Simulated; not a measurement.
Values are calculated unless marked as measured or tabulated.
Species: the hassium ion Hs4+. Configuration: [Rn] 5f14 6d4.

Code: a radial shooting solver on a logarithmic mesh with Libxc functionals. Model: Dirac Kohn-Sham, PBE, spin-unpolarised, spherical densities, point nucleus; open shells are shared between the two j in proportion to 2j + 1.

Energy parts (hartree):
part                        energy
total                  -42961.3625
kinetic                 60009.3954
electron-nucleus      -117644.1344
Hartree                 15326.7068
exchange-correlation     -653.3303

Orbitals (lengths in bohr, moments of r in powers of bohr; r(90%) holds 90 % of the orbital's charge):
orbital  occ.  eigenvalue (hartree)  r(90%)  small-component weight
1s1/2       2             -6414.231  0.0198                1.90e-01
2s1/2       2             -1281.621  0.0692                4.63e-02
2p1/2       2             -1240.121  0.0589                4.65e-02
2p3/2       4             -914.2616  0.0759                3.59e-02
3s1/2       2             -340.5654   0.169                1.62e-02
3p1/2       2             -322.1224   0.161                1.61e-02
3p3/2       4             -243.9522   0.193                1.30e-02
3d3/2       4             -217.5036   0.171                1.29e-02
3d5/2       6             -203.6089   0.179                1.22e-02
4s1/2       2             -96.14628   0.350                6.23e-03
4p1/2       2             -87.55147   0.349                6.11e-03
4p3/2       4             -65.61407   0.407                4.91e-03
4d3/2       4             -52.89896   0.405                4.68e-03
4d5/2       6             -49.24011   0.420                4.43e-03
4f5/2       6             -32.51477   0.405                4.08e-03
4f7/2       8             -31.45559   0.412                3.97e-03
5s1/2       2             -25.00952   0.686                2.29e-03
5p1/2       2             -21.32425   0.706                2.18e-03
5p3/2       4             -15.24692   0.826                1.69e-03
5d3/2       4             -10.06685   0.899                1.46e-03
5d5/2       6              -9.19429   0.938                1.36e-03
6s1/2       2              -5.41926    1.44                6.32e-04
6p1/2       2              -4.18868    1.57                5.38e-04
5f5/2       6              -3.22118    1.21                9.14e-04
5f7/2       8              -3.05566    1.24                8.75e-04
6p3/2       4              -3.03874    1.91                3.69e-04
6d3/2     1.6              -1.68082    2.51                2.17e-04
6d5/2     2.4              -1.58327    2.64                1.96e-04

The highest occupied level is 6d5/2 at -43.083 eV. Summed over all electrons, <r^2> = 47.97 bohr^2, which gives a Langevin (diamagnetic) susceptibility term of -38 x 10^-6 cm^3/mol. The density falls to 0.001 e/bohr^3 at r = 3.43 bohr. For comparison, the ionisation energy in NIST's Atomic Spectra Database is 51.2 eV (semi-empirical). In exact Kohn-Sham theory the highest level is minus the ionisation energy, but local and semilocal functionals leave it too shallow, through self-interaction and a potential that decays too fast; potentials with the right tail come closer.

Beside tabulated values, note that spin-unpolarised runs miss the spin-polarisation part of the exchange energy of open shells.

The run behind this took 0.31 s of wall time on one thread (processor not recorded).
